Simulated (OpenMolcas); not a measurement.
Pa3+ among 12 point charges of -1 e arranged as a cuboctahedron (Oh).

- Program: OpenMolcas
- Method: CASSCF
- Basis: ANO-RCC-VDZP [8s7p5d3f1g]
- Scalar Hamiltonian: DKH2, point nucleus
- Active space: 2 electrons in 7 orbitals (5f)
- State averaging: 2S+1 = 3 even, 21 roots; 2S+1 = 1 even, 28 roots kept (CI in the orbitals of an earlier block)
- Spin-orbit coupling: RASSI with atomic mean-field integrals over the reference wave functions

All point charges move together. At R = 2.77 Å the width of the lowest J multiplet is 491 cm-1, and at R = 3.31 Å it is 188 cm-1.

Q: A third run gives 336 cm-1. What distance was it run at?

A: With a power law R^-n the two known points give n = -ln(188 / 491) / ln(3.31 / 2.77) = 5.39. Then R = 2.77 × (491 / 336)^(1/5.39) = 2.972 Å. The run was at 2.97 Å, so the estimate is off by +0.002 Å.

Point charges carry no covalency, so the field is a model and not that of real ligands. No measured value stands beside these numbers.

Run times: 3 timed runs behind this took 8.1 to 9.8 s of wall time each, on one thread of Arm Neoverse V1 (where recorded). Launch command: `OMP_NUM_THREADS=1 MOLCAS_MEM=2252 MOLCAS_PROJECT=a pymolcas a.inp > a.log`. Some hosts were shared, so the times are rough.
